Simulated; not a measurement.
Start from `C=[C](C)[Zn][OH]` and change one atom or group to get `C=C(C)O[SiH3]`.

PBE0-D4/def2-TZVP geometries, multiplicity 1. Each molecule was computed in one conformer, which needn't be the lowest.

Scalar relativity is left out up to krypton.

```
                                        property  `C=[C](C)[Zn][OH]`
  size of the dipole moment (PBE/def2-TZVPP) / D                1.67
            HOMO–LUMO gap (PBE0/def2-TZVPP) / eV                6.99
size of the dipole moment (B3LYP/def2-TZVPP) / D                1.77
               HOMO energy (PBE/def2-TZVPP) / eV               -6.39
              HOMO energy (PBE0/def2-TZVPP) / eV               -7.49
             HOMO energy (B3LYP/def2-TZVPP) / eV               -7.28
```

Q: Give the same properties after the change, and the shifts. (An estimate is asked.)

A: The calculation gave: 
| property | `C=C(C)O[SiH3]` | shift |
| --- | --- | --- |
| size of the dipole moment (PBE/def2-TZVPP) / D | 1.28 | -0.39 |
| HOMO–LUMO gap (PBE0/def2-TZVPP) / eV | 6.90 | -0.09 |
| size of the dipole moment (B3LYP/def2-TZVPP) / D | 1.34 | -0.43 |
| HOMO energy (PBE/def2-TZVPP) / eV | -5.52 | 0.87 |
| HOMO energy (PBE0/def2-TZVPP) / eV | -6.66 | 0.83 |
| HOMO energy (B3LYP/def2-TZVPP) / eV | -6.45 | 0.83 |

With PBE0 the HOMO rises by 0.83 eV and the LUMO rises by 0.74 eV, so the gap narrows by about 0.09 eV. PBE moves the HOMO by 0.87 eV and ωB97M-V by 0.82 eV. Dipoles are sizes alone; their direction can turn.

Positive LUMOs are unbound, so they and the gaps depend on the basis.

B3LYP here is the variant with VWN-RPA as its local correlation; programs differ in this.

Wall times of runs on species here (11 to 13 atoms): PBE0-D4/def2-TZVPP single point (2 runs), 3.2 to 3.6 s each; B97M-V/def2-TZVPP single point (2 runs), 7.5 to 9 s each; wB97M-V/def2-TZVPP single point (2 runs), 11 to 12 s each; PBE0-D4/def2-TZVP relaxation (2 runs), 24 s to 2.3 min each; PBE0-D4/def2-TZVP vibrational analysis (2 runs), 2.5 to 2.6 min each. They ran on 4 threads of Arm Neoverse V2 or Intel Xeon Platinum 8488C. The hosts were shared, so the times are rough. The program was a development build.
